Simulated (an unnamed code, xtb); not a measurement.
One start relaxed at several levels (xtb for GFN2-xTB, else the unnamed code in def2-TZVP with def2 ECPs; the unnamed code runs restricted): Sn2Br2, start arrangement: two intended bridges, planar ring.

```xyz
4

Sn    -0.6003    -1.2724    -1.3394
Sn     0.6003     1.2724     1.3394
Br    -0.1062     1.4807    -1.3591
Br     0.1062    -1.4807     1.3591
```
Charge 0, spin multiplicity 1.

Bonds are judged by distance (1.2 times the sum of covalent radii, 1.32 for bridging hydrogen, 1.5 where pieces are held stiffly; atoms across a flat four-ring of two O, N, S or halogen bridges, and doubly bridged s-block atoms, are not joined).

| level | first stationary point | lowering from it (kcal/mol) | final structure | point group | Br–Sn bonds (Å) | lowest mode (cm⁻¹) | rough cost (core-s, shared machine) |
|---|---|---|---|---|---|---|---|
| GFN2-xTB | minimum | 0.0 | network as at the start; planar, 4 bonds (2 Br with 2 neighbours, 2 Sn with 2 neighbours) | D2h | 2.702 | 62 | - |
| PBE0-D3(BJ) | minimum | 0.0 | network as at the start; planar, 4 bonds (2 Br with 2 neighbours, 2 Sn with 2 neighbours) | D2h | 2.699 | 72 | 200 |

Spin–orbit coupling is left out, which matters for heavy atoms.
GFN2-xTB: Another start of this set ends 32.6 kcal/mol lower at this level (three-dimensional, 5 bonds (2 Br with 2 neighbours, 2 Sn with 3 neighbours); C2v).
PBE0-D3(BJ): Another start of this set ends 40.5 kcal/mol lower at this level (three-dimensional, 5 bonds (2 Br with 2 neighbours, 2 Sn with 3 neighbours); C2v).
